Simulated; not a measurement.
The numbers below are computed, except where a source is named.
Numerical settings for neutral moscovium, [Rn] 5f14 6d10 7s2 7p3. Code: a radial shooting solver on a logarithmic mesh with Libxc functionals. Model: Dirac Kohn-Sham, PBEsol, spin-unpolarised, spherical densities, finite nucleus; open shells fill j = l - 1/2 first; Fermi nuclear charge, rms radius 6.1 fm (estimated from 0.836 A^(1/3) + 0.57 fm). The defaults (mesh step 0.008 in ln r, mesh end at 40 bohr or more with all orbitals vanishing there, Anderson mixing 0.5 over 9 steps, residual threshold near 1e-9 with the energy settled to 1e-9 hartree or 1e-11 of itself, here a cap of 63 iterations) give E = -50968.456 hartree and 7p3/2 at -2.555 eV in 15 iterations. Run on one thread of a shared host, so times are rough (Arm Neoverse V1): 0.25 s of CPU time, 0.25 s wall, 15 iterations on 2440 mesh points. Changes against that run (0 stands for a change within the tolerance of the run):

setting                     iterations         converged  E (mhartree)  e(7p3/2) (meV)  CPU (s)
mesh step in ln r 0.05              15               yes         +1.42        -0.00919     0.06
mesh step in ln r 0.03              15               yes       +0.0625               0     0.08
mesh step in ln r 0.003             15               yes             0               0     0.62
mesh end (bohr) 400                 15               yes             0               0     0.25
mesh end (bohr) 1                   14  level above zero     +6.15e+05       +1.77e+06     0.17
residual threshold 1e-13            24               yes             0               0     0.31
residual threshold 0.01              8               yes             0          +0.265     0.17
mixing 0.01                         24               yes             0               0     0.37
linear mixing, mixing 0.2           63                no             0               0     0.74
linear mixing, mixing 0.05          63                no          +5.8            -118     0.87
mixing history 20                   17               yes             0               0     0.26
iteration cap 2                      2                no     +4.71e+03       -4.35e+03     0.06

Settled on a wrong energy, with an occupied level pushed above zero by the early mesh end: mesh end (bohr) 1 (+615 hartree). Apart from these: settings that end as converged yet miss the energy by more than 1 mhartree: mesh step in ln r 0.05 (+0.00142 hartree). A mesh that ends early acts as a hard wall.
